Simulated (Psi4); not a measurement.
C2F2N (SMILES N#C[C](F)F), doublet, at a GFN2-xTB geometry. Base run: TPSS/STO-3G in Psi4.

Geometry (Å):
```xyz
5

C      0.0026    -0.0683    -0.3352
C     -0.0079     0.2044     1.0032
F      1.1037    -0.1896    -1.0509
F     -1.0870    -0.2400    -1.0579
N     -0.0169     0.4357     2.1387
```
Charge 0, spin multiplicity 2.
Orbitals are unrestricted.
All else is at Psi4's defaults (density fitting).
Base energy -326.07376 Eh.

The base run was repeated with changes; each row names its change, and settings that it needs were set with it.

| change | ΔE vs base (mEh) | SCF cycles | grid points | basis functions |
|---|---|---|---|---|
| base | 0.000 | 10 | 104851 | 25 |
| guess = core | 0.000 | 13 | 104851 | 25 |
| dft_pruning_scheme = treutler | -0.004 | 10 | 56701 | 25 |
| dft_radial_points = 35 | 0.768 | 10 | 50067 | 25 |
| puream = false | 0.200 | 10 | 104851 | 25 |
| dft_spherical_points = 110 | -0.706 | 10 | 38165 | 25 |
| level_shift = 0.3 | 0.000 | 10 | 104851 | 25 |
| cholesky_tolerance = 1e-3 (with scf_type cd) | -0.760 | 12 | 104851 | 25 |
| guess = modhuckel | 0.000 | 13 | 104851 | 25 |
| e_convergence = 1e-4 | 0.000 | 10 | 104851 | 25 |
| d_convergence = 1e-8 | 0.000 | 13 | 104851 | 25 |
| damping_percentage = 20 | -0.001 | 16 | 104851 | 25 |
| e_convergence = 1e-8 | 0.000 | 11 | 104851 | 25 |

Open shells are given as the SCF converged; they aren't shown to be the lowest states, and a large step between rows can be another state.
